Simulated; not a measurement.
C₄H₂Li₂⁻, that is (LiCCH)2 ring with one electron more. Charge -1, multiplicity 2. Geometry PBE0-D4/def2-SVP, that of the neutral singlet; atoms count from 1.

```csv
atom,x (Å),y (Å),z (Å)
Li1,-0.6996,-0.7630,-0.6333
C2,-0.3853,-0.7530,1.4300
C3,-1.0263,-1.6547,1.9787
Li4,0.7043,0.7586,0.6316
C5,0.3869,0.7509,-1.4317
C6,1.0245,1.6564,-1.9781
H7,-1.5686,-2.4280,2.4981
H8,1.5641,2.4330,-2.4953
```

The highest occupied level of the charge -1 doublet lies above zero (up to 1.05 eV). By energy differences it is unbound by 0.14 eV (vertical, to the charge 0 singlet, at PBE0-D4/def2-TZVPD) and held by the finite basis.

(1) Estimate the Mulliken populations from the PBE0/def2-TZVPD orbitals of the program.

(2) Where does the spin sit?

(3) And the Mayer bond orders between bonded heavy atoms (over 0.3)?

Results:

(1) 
```tsv
atom	charge (e)	spin (α − β)
Li1	0.12	0.77
C2	-0.01	-0.59
C3	-0.71	0.27
Li4	0.12	0.77
C5	-0.01	-0.59
C6	-0.71	0.27
H7	0.10	0.06
H8	0.10	0.06
```
Mulliken values and Mayer orders depend strongly on the basis. With diffuse functions, as here, like atoms can get unlike values, and bond orders can come out too low or too high.

(2) Summed by element: Li 1.53, C -0.65, H 0.12, of 1 unpaired in all. Largest on single atoms: Li4 0.77, Li1 0.77, C2 -0.59.

(3) Li1–Li4 1.14 (2.43 Å); C2–C3 2.52 (1.23 Å); C5–C6 2.52 (1.23 Å). Values over 0.3 also appear between atoms too far apart for a bond (Li1–C3 0.47 at 2.78 Å; Li1–C6 0.51 at 3.26 Å; C2–C5 0.79 at 3.32 Å; C3–Li4 0.51 at 3.26 Å; Li4–C6 0.47 at 2.78 Å); they arise where an orbital or an unpaired electron spreads over both atoms.
